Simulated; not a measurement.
Cost and result for the atomization energy of C$_{2}$HAu, SMILES `C#[C][Au]` (4 atoms, 3 bonds).

Charge 0, multiplicity 1. Correlated methods include outer-core shells of Au, which these sets cover unevenly. Au takes the def2 core potential. The geometry is a stationary point of PBE0-D4/def2-TZVP. Program: an electronic-structure code. All runs use 2 threads of a server CPU on a shared host. Times are those of one run each, without the atoms' runs, and a repeat can differ threefold. Electronic energies, without spin–orbit coupling; frozen cores. CCSD(T)/CBS adds CCSD(T) − MP2 in def2-TZVPP to the MP2 limit, and its time is that of the two runs behind it. T1 = 0.024. With those shells the extrapolation isn't a true limit. HSE06 is the plane-wave form, built on full-range PBE exchange.

CCSD(T)/CBS is a level of theory with its own doubt, some kJ/mol a heavy atom from the limit and from the frozen cores, so smaller differences don't rank the functionals.

| level | functions | wall time | atomization (kJ/mol) | difference from CCSD(T)/CBS | per bond |
| --- | --- | --- | --- | --- | --- |
| revPBE-D4/def2-TZVPP | 132 | 1.2 s | 1514.9 | 2.3 | 0.8 |
| BLYP-D4/def2-TZVPP | 132 | 1.4 s | 1508.5 | -4.1 | -1.3 |
| PBE0-D4/def2-TZVPP | 132 | 1.5 s | 1505.1 | -7.5 | -2.5 |
| HSE06-D4/def2-TZVPP | 132 | 1.6 s | 1507.1 | -5.5 | -1.8 |
| CAM-B3LYP-D4/def2-TZVPP | 132 | 1.8 s | 1481.9 | -30.7 | -10.2 |
| CCSD(T)/def2-SVP | 65 | 2.4 s | 1422.8 | -89.8 | -29.9 |
| B2PLYP/def2-TZVPP | 132 | 2.6 s | 1487.4 | -25.2 | -8.4 |
| PBE-QIDH/def2-TZVPP | 132 | 2.7 s | 1494.9 | -17.7 | -5.9 |
| r2SCANh-D4/def2-TZVPP | 132 | 2.9 s | 1489.4 | -23.2 | -7.7 |
| r2SCAN-D4/def2-TZVPP (with forces) | 132 | 3 s | 1511.0 | -1.6 | -0.5 |
| MP2/def2-QZVPP | 232 | 5.5 s | 1561.5 | 48.9 | 16.3 |
| CCSD(T)/def2-TZVPP | 132 | 25 s | 1464.1 | -48.5 | -16.2 |
| CCSD(T)/CBS(def2) | – | 31 s | 1512.6 | 0.0 | 0.0 |

The D4 term adds +12.1 kJ/mol with B3LYP and +6.1 kJ/mol with PBE0; it sums over pairs of atoms, weighted by their polarisabilities, and B3LYP, whose exchange is more repulsive, gets the larger term. Leaving LDA and LC-ωPBE aside and taking each functional with its dispersion term where it has one, the values spread over 169.7 kJ/mol, from BHLYP-D4 to PBE-D4. LDA lies +209.3 kJ/mol from PBE without D4, its usual overbinding. From r2SCAN to r2SCAN0 (25 % exact exchange), in def2-TZVPP and without D4, the atomization energy moves by −52.8 kJ/mol: exact exchange takes away binding that semilocal exchange gives to molecules.

B3LYP here is the variant with VWN-RPA as its local correlation; programs differ in this.
